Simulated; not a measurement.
The same ligand exchange along the group O, S, Se.

Program: an electronic-structure code. Geometries: PBE0-D4/def2-TZVP. ΔE: electronic, gas phase. CCSD(T)/CBS is the MP2 limit (def2-TZVPP, def2-QZVPP) plus CCSD(T) − MP2 in def2-TZVPP, frozen cores. This one scheme is used for every species. For Se outer-core shells are correlated without core-valence functions, which leaves a few kJ/mol of doubt a bond. Scalar relativity is left out up to krypton. Each species was taken in one conformer, which may not be the lowest.

(1) Order these by ΔE at CCSD(T)/CBS, lowest first. (An estimate is asked.)
A. `BS[SiH2]C` + `[NH2][ZnH]` → `C[SiH2][NH][ZnH]` + `BS`
B. `B[Se][SiH2]C` + `[NH2][ZnH]` → `C[SiH2][NH][ZnH]` + `B[SeH]`
C. `BO[SiH2]C` + `[NH2][ZnH]` → `C[SiH2][NH][ZnH]` + `BO`

Largest T1 diagnostic: 0.016, for `[NH2][ZnH]`.

Answers

(1) A (-0.14 eV), B (-0.05 eV), C (+0.22 eV).

Wall-clock times of runs on species here: CCSD(T)/def2-TZVPP single point (6 runs), 1.5 s to 3.9 min each. They ran on 2 to 4 threads of various AMD EPYC, Arm Neoverse and Intel Xeon processors (where recorded). Some shared hosts; development build.
